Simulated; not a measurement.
`O[Si](O)(F)S` + CH₄ → `C[Si](O)(F)S` + H₂O  (formal exchange of groups at the Si–O bond)

Calculated with an electronic-structure code (gas phase, PBE0-D4/def2-TZVP geometries, no zero-point term in ΔE). CCSD(T)/CBS is the MP2 limit (def2-TZVPP, def2-QZVPP) plus CCSD(T) − MP2 in def2-TZVPP, frozen cores. This one scheme is used for every species. One conformer a species, not always the lowest.

`O[Si](O)(F)S`:

Z-matrix (Å, degrees):
```
Si
O 1 1.618
F 1 1.593 2 109.5
O 1 1.625 2 108.5 3 -119.4
S 1 2.109 2 110.7 3 119.1
H 2 0.959 1 118.0 3 68.8
H 4 0.959 1 118.2 2 174.7
H 5 1.344 1 93.2 2 -81.5
```

CH₄:

```xyz
5

C     0.000    0.000    0.000
H     0.226    0.551   -0.912
H     0.206   -1.059   -0.155
H    -1.052    0.132    0.254
H     0.620    0.376    0.814
```

`C[Si](O)(F)S`:

```xyz
10

C     0.705   -0.920   -0.902
Si   -0.180    0.098    0.357
O    -1.492    0.891   -0.211
F    -0.712   -0.889    1.501
S     1.166    1.531    1.146
H     1.599   -1.378   -0.471
H     1.007   -0.304   -1.751
H     0.057   -1.720   -1.267
H    -2.339    0.448   -0.135
H     0.188    2.242    1.733
```

H₂O:

Z-matrix (Å, degrees):
```
O
H 1 0.960
H 1 0.960 2 105.1
```

```json
{"species": "`O[Si](O)(F)S`", "CCSD(T)/CBS(def2) energy (Eh)": "-939.01665"}
{"species": "CH₄", "CCSD(T)/CBS(def2) energy (Eh)": "-40.46206"}
{"species": "`C[Si](O)(F)S`", "CCSD(T)/CBS(def2) energy (Eh)": "-903.05804"}
{"species": "H₂O", "CCSD(T)/CBS(def2) energy (Eh)": "-76.37941"}
```

(1) Work out ΔE.

Largest T1 diagnostic among the species: 0.012.

Results:

(1) ΔE = (-903.05804) + (-76.37941) − (-939.01665) − (-40.46206) = 0.04126 Eh = +25.9 kcal/mol.

In def2-TZVPP, CCSD(T) changes the Hartree–Fock value by −4.1 kcal/mol (the triples alone add −0.4 kcal/mol) and MP2 changes it by −4.1 kcal/mol. From BLYP to BHLYP (50 % exact exchange), in def2-TZVPP and without D4, ΔE moves by +1.7 kcal/mol. The D4 term adds −0.8 kcal/mol with B3LYP and −0.5 kcal/mol with PBE0; it sums over pairs of atoms, weighted by their polarisabilities, and B3LYP, whose exchange is more repulsive, gets the larger term.

B3LYP here is the variant with VWN-RPA as its local correlation; programs differ in this.

Wall times of runs on species here (3 to 10 atoms): PBE0-D4/def2-TZVPP single point (4 runs), 0.2 to 3.1 s each on 2 to 4 threads; CCSD(T)/def2-QZVPP single point (2 runs), 1.4 to 4.8 s each on 2 threads; PBE0-D4/def2-TZVP relaxation (4 runs), 0.8 to 33 s each on 2 to 4 threads; MP2/def2-QZVPP single point (2 runs), 12 to 20 s each on 4 threads; PBE0-D4/def2-TZVP vibrational analysis (4 runs), 0.8 s to 2.2 min each on 2 to 4 threads; CCSD(T)/def2-TZVPP single point (4 runs), 0.3 s to 2.5 min each on 2 to 4 threads. They ran on Arm Neoverse V1 or Arm Neoverse V2 (where recorded). Some hosts were shared with other jobs. The program was a development build.
